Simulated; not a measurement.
Values are calculated unless marked as measured or tabulated.
Species: Sg3+. Configuration: [Rn] 5f14 6d3 (the NIST ground configuration). Code: a radial shooting solver on a logarithmic mesh with Libxc functionals. Model: scalar-relativistic Kohn-Sham, PBEsol, spin-polarised, spherical densities, finite nucleus; open shells are filled with parallel spins first (spin-orbit coupling, left out, can overturn this in heavy ions); Fermi nuclear charge, rms radius 5.97 fm (estimated from 0.836 A^(1/3) + 0.57 fm).

X-ray form factor f0, the Fourier transform of the density (f0(0) = 103):

sin(theta)/lambda (1/angstrom),f0 (electrons)
0.05,102.069
0.1,99.452
0.15,95.592
0.2,91.010
0.25,86.149
0.3,81.318
0.4,72.389
0.5,64.788
0.6,58.463
0.8,48.763
1,41.771
1.25,35.364
1.5,30.383
2,22.537

The run behind this needed 0.66 s (wall time) on one thread of Intel Xeon Platinum 8259CL. The host was shared, so the time is rough.
